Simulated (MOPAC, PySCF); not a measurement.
As4Se6, neutral singlet in the gas phase. The multiplicity was assumed; other spin states weren't computed.

Cartesian coordinates (Å):
```xyz
10

As     1.4331     1.4242     1.4196
As     1.4182    -1.4294    -1.4293
As    -1.4279     1.4271    -1.4219
As    -1.4234    -1.4219     1.4317
Se     2.7326    -0.0034    -0.0108
Se     0.0027     2.7326     0.0000
Se     0.0083     0.0033     2.7326
Se    -2.7326     0.0017     0.0061
Se    -0.0025    -2.7326     0.0046
Se    -0.0085    -0.0014    -2.7326
```
Charge 0, multiplicity 1.

All levels are single points at this geometry (B3LYP-D3(BJ)/def2-SVP); Pople sets use spherical d functions. Orbital energies aren't observables, and empty levels follow the basis.

B3LYP/6-31G* in PySCF gives gap (eV) = 3.83.

Task: Estimate the gap (eV) from each of these levels: B3LYP-D3(BJ)/def2-SVP in PySCF; PBE-D3(BJ)/def2-SVP in PySCF; ωB97X-D3(BJ)/def2-SVP in PySCF; PBE/6-31G* in PySCF; AM1 in MOPAC; PM3 in MOPAC; PM6 in MOPAC; PM7 in MOPAC.

Result: 
```tsv
level	gap (eV)
B3LYP-D3(BJ)/def2-SVP in PySCF	3.88
PBE-D3(BJ)/def2-SVP in PySCF	2.47
ωB97X-D3(BJ)/def2-SVP in PySCF	8.37
PBE/6-31G* in PySCF	2.44
AM1 in MOPAC	5.47
PM3 in MOPAC	5.37
PM6 in MOPAC	6.18
PM7 in MOPAC	5.66
```
